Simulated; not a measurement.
Tb50+, 15 electrons, occupied as [Ne] 3s2 3p3 (the NIST ground configuration).

Calculated with a radial shooting solver on a logarithmic mesh with Libxc functionals: scalar-relativistic Kohn-Sham, PBE, spin-polarised, spherical densities, finite nucleus; open shells are filled with parallel spins first (spin-orbit coupling, left out, can overturn this in heavy ions); Fermi nuclear charge, rms radius 5.06 fm.

Energy parts (hartree):
total: -9208.0873
kinetic: 10069.6014
electron-nucleus: -20158.0431
Hartree: 1017.2971
exchange-correlation: -136.9428

Orbitals (lengths in bohr, moments of r in powers of bohr):
| orbital | occ. | eigenvalue (hartree) | <1/r> |
|---|---|---|---|
| 1s up | 1 | -2035.429 | 73.10 |
| 1s down | 1 | -2035.082 | 73.11 |
| 2s up | 1 | -440.2847 | 17.19 |
| 2s down | 1 | -440.0301 | 17.19 |
| 2p up | 3 | -406.2603 | 15.99 |
| 2p down | 3 | -405.8980 | 15.98 |
| 3s up | 1 | -175.1968 | 6.954 |
| 3s down | 1 | -174.0413 | 6.942 |
| 3p up | 3 | -164.8733 | 6.582 |
| 3p down | 0 | -163.7208 | 6.576 |
| 3d up | 0 | -154.4372 | 6.264 |
| 3d down | 0 | -153.4881 | 6.277 |
| 4s up | 0 | -92.69031 | 3.693 |
| 4s down | 0 | -92.26646 | 3.687 |
| 4p up | 0 | -88.46540 | 3.541 |
| 4p down | 0 | -88.05070 | 3.535 |
| 4f up | 0 | -81.75717 | 3.314 |
| 4f down | 0 | -81.02890 | 3.290 |

The highest occupied level is 3p up at -4486.4 eV. Summed over all electrons, <r^2> = 0.3335 bohr^2, which gives a Langevin (diamagnetic) susceptibility term of -0.264 x 10^-6 cm^3/mol. The spin density at the nucleus is -38.68 e/bohr^3 (1s -75.33, 2s 2.05, 3s 34.60). The density falls to 0.001 e/bohr^3 at r = 0.64 bohr. Spin moment in Bohr magnetons: 3.

Run time: the run behind this took 0.16 s (wall time) on one thread (processor not recorded).
